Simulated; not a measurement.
Reactions of CH₅BOSi, SMILES `CB1O[SiH2]1`.

Gas-phase electronic energies from the program, PBE0-D4/def2-TZVP geometries. CBS: MP2 limit from def2 TZ/QZ plus the TZ coupled-cluster correction, frozen cores. This one scheme is used for every species. Functionals use def2-TZVPP. Triplets are unrestricted, without spin–orbit coupling. Elements past krypton have def2 core potentials. For Ge, I, Y outer-core shells are correlated without core-valence functions, which leaves a few kJ/mol of doubt a bond. Scalar relativity is left out up to krypton. Each species was taken in one conformer, which may not be the lowest.

```
                                                                               reaction  ωB97M-V (kJ/mol)  HF/CBS(def2) (kJ/mol)  PBE-D4 (kJ/mol)  CCSD(T)/CBS(def2) (kJ/mol)
                                                          `CB1O[SiH2]1` → `B1CO[SiH2]1`               180                    158              187                         180
`CB1O[SiH2]1` + `[GeH3][Al]1[CH]=[CH]1` → `[GeH3][B]1O[SiH2]1` + `[CH3][Al]1[CH]=[CH]1`                46                     54               51                          45
                          `CB1O[SiH2]1` + `OB(O)[SiH3]` → `OB1O[SiH2]1` + `CB(O)[SiH3]`                 9                     11                7                          10
                                                          `CB1O[SiH2]1` → `[SiH3]B1CO1`               154                    146              146                         153
                                                `CB1O[SiH2]1` + H₂ → `B1O[SiH2]1` + CH₄                -9                    -29               -4                         -10
                                                           `CB1O[SiH2]1` → `B[SiH]1CO1`               252                    242              240                         247
              `CB1O[SiH2]1` + `[NH2][Y]([OH])[F]` → `NB1O[SiH2]1` + `[CH3][Y]([OH])[F]`                26                     24               28                          30
                                       `CB1O[SiH2]1` → `B1O[SiH2]1` + `[CH2]` (triplet)               497                    345              504                         493
                                              `CB1O[SiH2]1` + H–F → `FB1O[SiH2]1` + CH₄              -125                   -142             -118                        -117
                                  `CB1O[SiH2]1` + `[GeH3][I]` → `CB1O[SiH]1[GeH3]` + HI                64                     87               51                          62
```

Largest T1 diagnostic: 0.018, for `B[SiH]1CO1`.

Wall times of runs on species here (2 to 12 atoms): PBE-D4/def2-TZVPP single point (22 runs), 0.1 to 3.8 s each on 2 to 4 threads; PBE0-D4/def2-TZVPP single point (22 runs), 0.05 to 5 s each on 2 to 4 threads; B97M-V/def2-TZVPP single point (20 runs), 0.15 to 18 s each on 2 to 4 threads; PBE0-D4/def2-TZVP relaxation (22 runs), 0.15 to 69 s each on 2 to 4 threads; CCSD(T)/def2-TZVPP single point (22 runs), 0.1 s to 5.1 min each on 2 to 4 threads, plus one NVIDIA H100 GPU for one of the runs; PBE0-D4/def2-TZVP vibrational analysis (20 runs), 0.15 s to 3.7 min each on 2 to 4 threads. They ran on various AMD EPYC, Arm Neoverse and Intel Xeon processors (where recorded). Some hosts and some GPUs were shared, so the times are rough. The program was a development build.
